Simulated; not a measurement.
Mulliken charges of `C[N]=[W]([F])([F])([F])[Cl]` from ωB97M-V/def2-TZVPP (PBE0-D4/def2-TZVP geometry).

```csv
atom,x (Å),y (Å),z (Å),charge (e)
C1,0.514,-1.711,-0.065,-0.184
N2,0.074,-0.369,-0.011,-0.281
W3,-0.436,1.253,0.052,1.176
F4,-2.303,1.205,0.143,-0.305
F5,-0.690,1.704,-1.741,-0.296
F6,-0.510,1.621,1.879,-0.296
Cl7,1.532,2.435,-0.017,-0.233
H8,1.607,-1.735,-0.116,0.139
H9,0.189,-2.249,0.829,0.140
H10,0.107,-2.205,-0.951,0.140
```

**Question.** By hand: the dipole of these point charges (1 e Å = 4.8032 D).

**Answer.** Σ q r = (0.337, -0.892, -0.038) e Å, of length 0.954 e Å = 4.58 D.

**Question.** How does the dipole of the full density compare? (Best estimate.)

**Answer.** The calculation gave: (0.249, -0.730, -0.030) e Å, 3.71 D; the point charges give 1.23 times that, at 2° from its direction.

Point charges leave out the atoms' own dipoles, such as those of lone pairs, and Mulliken's split depends on the basis, so the two needn't agree.

Wall-clock times of runs on this molecule (10 atoms): PBE0-D4/def2-TZVPP single point, 6.5 s; PBE0-D4/def2-TZVP vibrational analysis, 4.9 min. They ran on 4 threads of Arm Neoverse V1. The hosts were shared, so the times are rough. The program was a development build.
